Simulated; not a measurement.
Consider the redistribution: `CN([SiH3])[SiH2]O` + `COBCl` → `CN([SiH3])[SiH3]` + `COB(O)Cl`.

Gas-phase electronic energies from the program, PBE0-D4/def2-TZVP geometries. CBS: MP2 limit from def2 TZ/QZ plus the TZ coupled-cluster correction, frozen cores. This one scheme is used for every species. Functionals use def2-TZVPP. Each species was taken in one conformer, which may not be the lowest.

```json
{"species": "`CN([SiH3])[SiH2]O`", "ωB97X-V energy (Eh)": "-752.51393"}
{"species": "`COBCl`", "ωB97X-V energy (Eh)": "-600.82152"}
{"species": "`CN([SiH3])[SiH3]`", "ωB97X-V energy (Eh)": "-677.21933"}
{"species": "`COB(O)Cl`", "ωB97X-V energy (Eh)": "-676.12288"}
```

Question: Work out ΔE.

Answer: ΔE = (-677.21933) + (-676.12288) − (-752.51393) − (-600.82152) = -0.00676 Eh = -4.2 kcal/mol. CCSD(T)/CBS gives -3.3 kcal/mol.

Largest T1 diagnostic among the species: 0.012.

Wall times of runs on species here: PBE0-D4/def2-TZVP vibrational analysis (2 runs), 84 s to 2.6 min each. They ran on 2 to 4 threads of Intel Xeon Platinum 8488C (where recorded). Some shared hosts; development build.
